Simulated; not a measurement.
Correlation energies from several functionals, in hartree. Species: S4+ [Ne] 3s2; He+ 1s1; Hf4+ [Xe] 4f14; Ne3+ [He] 2s2 2p3; Rn50+ [Kr]. Method: non-relativistic Kohn-Sham, LDA (Slater exchange, Perdew-Wang correlation), spin-polarised, spherical densities, point nucleus; computed with a radial shooting solver on a logarithmic mesh with Libxc functionals. Every spin shell is full or empty, so the densities are truly spherical. Functionals are evaluated on that one density, not self-consistently.

functional,S4+,He+,Hf4+,Ne3+,Rn50+
PW92,-1.0296,-0.029195,-7.1720,-0.50977,-4.5706
VWN5,-1.0346,-0.029137,-7.2021,-0.51271,-4.5856
PZ,-1.0277,-0.029318,-7.1764,-0.50084,-4.5857
Wigner,-0.63348,0,-3.7061,-0.28113,-2.0019
PBE,-0.44760,-0.0060890,-4.1578,-0.19873,-2.1268
PBEsol,-0.53260,-0.0083597,-4.6644,-0.24085,-2.4511
LYP,-0.52085,0,-3.7322,-0.22683,-2.0392
P86,-0.51837,0.0022520,-4.6787,-0.22179,-2.7298
AM05,-0.92787,-0.025502,-6.7449,-0.45587,-4.2563
OP (B88),-0.50229,0,-3.6661,-0.22958,-2.0269
TPSS,-0.45240,0,-4.1575,-0.20420,-2.1312
revTPSS,-0.46377,0,-4.1916,-0.21117,-2.1455
r2SCAN,-0.45947,0,-4.2214,-0.20260,-2.1626
B95,-0.55402,0,-5.1870,-0.23371,-3.0999
Tao-Mo,-0.40835,0,-4.0618,-0.17219,-2.0587

Cost: 5 timed runs behind this took 0.05 to 0.25 s of wall time each (median 0.1 s), on one thread (processor not recorded).
